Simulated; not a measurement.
Results of a calculation; reference values are marked as such.
All-electron atom: Mt29+ in [Xe] 4f14 5d(3/2: 4, 5/2: 5) 5f(5/2: 3, 7/2: 0) (not the ground configuration).

Code: a radial shooting solver on a logarithmic mesh with Libxc functionals. Model: Dirac Kohn-Sham, relativistic LDA (MacDonald-Vosko exchange, VWN5 correlation), spin-unpolarised, spherical densities, finite nucleus; Fermi nuclear charge, rms radius 6.02 fm (estimated from 0.836 A^(1/3) + 0.57 fm).

Energy parts (eV):
| part | energy |
|---|---|
| total | -1182368.92 |
| kinetic | 1630765.08 |
| electron-nucleus | -3159429.45 |
| Hartree | 359226.71 |
| exchange-correlation | -12931.26 |

Orbitals (lengths in bohr, moments of r in powers of bohr; <r^-3> diverges for s and p1/2; r(90%) holds 90 % of the orbital's charge):
orbital  occ.  eigenvalue (eV)  <r^-3>  <1/r>      <r>  r(90%)  small-component weight
1s1/2       2        -177011.3       -  172.3  0.01041  0.0197                1.90e-01
2s1/2       2        -36144.90       -  45.68  0.04271  0.0688                4.67e-02
2p1/2       2        -35185.86       -  46.05  0.03345  0.0583                4.71e-02
2p3/2       4        -26069.72   65830  27.72  0.04621  0.0753                3.64e-02
3s1/2       2        -10204.27       -  16.16   0.1126   0.167                1.64e-02
3p1/2       2        -9743.288       -  16.16   0.1043   0.160                1.64e-02
3p3/2       4        -7547.269   17690  11.27   0.1270   0.191                1.32e-02
3d3/2       4        -6830.171    3208  11.18   0.1083   0.169                1.32e-02
3d5/2       6        -6438.486    2193  10.40   0.1146   0.177                1.25e-02
4s1/2       2        -3425.024       -  6.929   0.2410   0.346                6.38e-03
4p1/2       2        -3202.260       -  6.846   0.2366   0.344                6.31e-03
4p3/2       4        -2577.410    5167  5.171   0.2780   0.401                5.07e-03
4d3/2       4        -2230.640   915.6  5.013   0.2691   0.397                4.86e-03
4d5/2       6        -2125.376   604.4  4.736   0.2802   0.412                4.60e-03
4f5/2       6        -1668.966   164.4  4.530   0.2588   0.394                4.26e-03
4f7/2       8        -1637.891   149.8  4.427   0.2639   0.401                4.15e-03
5s1/2       2        -1412.220       -  3.283   0.4691   0.658                2.51e-03
5p1/2       2        -1312.228       -  3.192   0.4755   0.671                2.41e-03
5p3/2       4        -1121.343    1614  2.571   0.5458   0.766                1.98e-03
5d3/2       4        -971.1403   269.9  2.416   0.5651   0.804                1.80e-03
5d5/2       5        -940.4775   178.2  2.314   0.5835   0.828                1.71e-03
5f5/2       3        -755.8922   42.67  2.087   0.6178   0.895                1.44e-03
5f7/2       0        -747.9084   38.98  2.053   0.6258   0.906                1.41e-03

The highest occupied level is 5f5/2 at -755.89 eV. The electron density at the nucleus is 2.614e+07 e/bohr^3.

Timing: the run behind this took 0.13 s on one thread (processor not recorded).
